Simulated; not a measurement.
Md XXIII, configuration [Xe] 4f14 5d10 6s1.

Calculated with a radial shooting solver on a logarithmic mesh with Libxc functionals: non-relativistic Kohn-Sham, LB94 model potential, spin-polarised, spherical densities, point nucleus; open shells are filled with parallel spins first (spin-orbit coupling, left out, can overturn this in heavy ions); relativity is left out, which matters for an element this heavy.

Energy parts (eV):
kinetic: 868373.67
electron-nucleus: -2017162.88
Hartree: 294763.00
(The LB94 potential has no energy functional, so no total or exchange-correlation energy is given.)

Orbitals (lengths in bohr, moments of r in powers of bohr; <r^-3> diverges for s and p1/2):
[
 {"orbital": "1s up", "occ.": "1", "eigenvalue (eV)": "-122738.4", "<r>": "0.01495", "<r^-3>": "-"},
 {"orbital": "1s down", "occ.": "1", "eigenvalue (eV)": "-122738.2", "<r>": "0.01495", "<r^-3>": "-"},
 {"orbital": "2s up", "occ.": "1", "eigenvalue (eV)": "-22154.63", "<r>": "0.06235", "<r^-3>": "-"},
 {"orbital": "2s down", "occ.": "1", "eigenvalue (eV)": "-22154.53", "<r>": "0.06235", "<r^-3>": "-"},
 {"orbital": "2p up", "occ.": "3", "eigenvalue (eV)": "-21527.53", "<r>": "0.05250", "<r^-3>": "37800"},
 {"orbital": "2p down", "occ.": "3", "eigenvalue (eV)": "-21527.45", "<r>": "0.05250", "<r^-3>": "37800"},
 {"orbital": "3s up", "occ.": "1", "eigenvalue (eV)": "-6161.531", "<r>": "0.1540", "<r^-3>": "-"},
 {"orbital": "3s down", "occ.": "1", "eigenvalue (eV)": "-6161.444", "<r>": "0.1540", "<r^-3>": "-"},
 {"orbital": "3p up", "occ.": "3", "eigenvalue (eV)": "-5846.575", "<r>": "0.1456", "<r^-3>": "8745"},
 {"orbital": "3p down", "occ.": "3", "eigenvalue (eV)": "-5846.496", "<r>": "0.1456", "<r^-3>": "8745"},
 {"orbital": "3d up", "occ.": "5", "eigenvalue (eV)": "-5255.636", "<r>": "0.1257", "<r^-3>": "1608"},
 {"orbital": "3d down", "occ.": "5", "eigenvalue (eV)": "-5255.563", "<r>": "0.1257", "<r^-3>": "1608"},
 {"orbital": "4s up", "occ.": "1", "eigenvalue (eV)": "-2017.505", "<r>": "0.3226", "<r^-3>": "-"},
 {"orbital": "4s down", "occ.": "1", "eigenvalue (eV)": "-2017.439", "<r>": "0.3226", "<r^-3>": "-"},
 {"orbital": "4p up", "occ.": "3", "eigenvalue (eV)": "-1866.394", "<r>": "0.3203", "<r^-3>": "2367"},
 {"orbital": "4p down", "occ.": "3", "eigenvalue (eV)": "-1866.332", "<r>": "0.3203", "<r^-3>": "2367"},
 {"orbital": "4d up", "occ.": "5", "eigenvalue (eV)": "-1583.054", "<r>": "0.3128", "<r^-3>": "407.3"},
 {"orbital": "4d down", "occ.": "5", "eigenvalue (eV)": "-1582.992", "<r>": "0.3128", "<r^-3>": "407.3"},
 {"orbital": "4f up", "occ.": "7", "eigenvalue (eV)": "-1188.132", "<r>": "0.2923", "<r^-3>": "111.7"},
 {"orbital": "4f down", "occ.": "7", "eigenvalue (eV)": "-1188.067", "<r>": "0.2923", "<r^-3>": "111.7"},
 {"orbital": "5s up", "occ.": "1", "eigenvalue (eV)": "-823.9178", "<r>": "0.6270", "<r^-3>": "-"},
 {"orbital": "5s down", "occ.": "1", "eigenvalue (eV)": "-824.0052", "<r>": "0.6278", "<r^-3>": "-"},
 {"orbital": "5p up", "occ.": "3", "eigenvalue (eV)": "-759.4414", "<r>": "0.6418", "<r^-3>": "684.7"},
 {"orbital": "5p down", "occ.": "3", "eigenvalue (eV)": "-759.6209", "<r>": "0.6428", "<r^-3>": "682.3"},
 {"orbital": "5d up", "occ.": "5", "eigenvalue (eV)": "-642.7591", "<r>": "0.6743", "<r^-3>": "108.1"},
 {"orbital": "5d down", "occ.": "5", "eigenvalue (eV)": "-643.1483", "<r>": "0.6758", "<r^-3>": "107.6"},
 {"orbital": "6s up", "occ.": "1", "eigenvalue (eV)": "-445.0116", "<r>": "1.095", "<r^-3>": "-"},
 {"orbital": "6s down", "occ.": "0", "eigenvalue (eV)": "-447.2642", "<r>": "1.095", "<r^-3>": "-"},
 {"orbital": "6p up", "occ.": "0", "eigenvalue (eV)": "-416.1565", "<r>": "1.132", "<r^-3>": "259.7"},
 {"orbital": "6p down", "occ.": "0", "eigenvalue (eV)": "-418.3687", "<r>": "1.131", "<r^-3>": "260.8"},
 {"orbital": "7s up", "occ.": "0", "eigenvalue (eV)": "-282.7764", "<r>": "1.696", "<r^-3>": "-"},
 {"orbital": "7s down", "occ.": "0", "eigenvalue (eV)": "-283.8822", "<r>": "1.692", "<r^-3>": "-"}
]

The highest occupied level is 6s up at -445.01 eV. The configuration is held as typed, so some empty levels lie below it. The spin density at the nucleus is 276.9 e/bohr^3 (1s 0.7, 2s 0.1, 3s 0.1, 4s 0.2, 5s 1.9, 6s 273.8). The electron density at the nucleus is 7.464e+05 e/bohr^3. The density falls to 0.001 e/bohr^3 at r = 1.94 bohr.

Cost: the run behind this took 0.24 s on one thread (processor not recorded).
